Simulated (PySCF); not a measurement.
Molecule: `[Br][Zn-2]([Br])([Br])[Br]`, [Br4Zn]2-.

Bonds (- single, = double, # triple, : aromatic): Br1-Zn2 2.478 Å, Zn2-Br3 2.485 Å, Zn2-Br4 2.476 Å, Zn2-Br5 2.482 Å. Formal charges: Zn2 -2.

Total charge -2.

Geometry PBE0-D3(BJ)/def2-SVP throughout; GIAO in PySCF 2.14.0 with density-fitted response routines, gas phase, one conformer, non-relativistic; equivalent atoms averaged; basis pcSseg-1.

**Question.** How do the absolute shieldings σ depend on the functional? (ppm; last column core-seconds on shared hosts with different chips, so compare them loosely)

**Answer.** 
```tsv
functional	kind	Br1/Br3/Br4/Br5	Zn2	core-s
HF	Hartree–Fock	3034.4	1789.6	30
LDA	LDA	2803.6	1502.2	35
PBE	GGA	2837.6	1545.9	39
BLYP	GGA	2822.9	1542.4	37
BP86	GGA	2826.3	1541.3	37
OPBE	GGA	2870.2	1606.9	37
KT2	GGA	2846.3	1576.4	37
KT3	GGA	2865.9	1619.6	37
B97-D	GGA	2841.9	1593.7	37
B3LYP	global hybrid	2884.8	1599.8	37
PBE0	global hybrid	2909.1	1620.9	43
mPW1PW91	global hybrid	2905.8	1617.6	37
WP04	global hybrid	2863.1	1681.4	28
B97-2	global hybrid	2903.2	1638.0	29
BHandHLYP	global hybrid	2955.3	1679.8	28
CAM-B3LYP	range-separated hybrid	2920.4	1616.9	42
wB97X-D	range-separated hybrid	2922.0	1622.9	43
LC-wPBE	range-separated hybrid	2952.0	1627.2	43
```

**Question.** Which nucleus moves most, in ppm?

**Answer.** Zn2 (Zn bonded to 4 Br): from 1502.2 ppm with LDA to 1789.6 ppm with HF. The smallest spread is 230.9 ppm, at Br1/Br3/Br4/Br5.

Relativistic effects, spin–orbit coupling among them, are left out; they matter for Br and for the light atoms bonded to it.

Hardware used for the timed runs behind this: one thread of Arm Neoverse V1 (where recorded). Some machines were shared with other jobs.
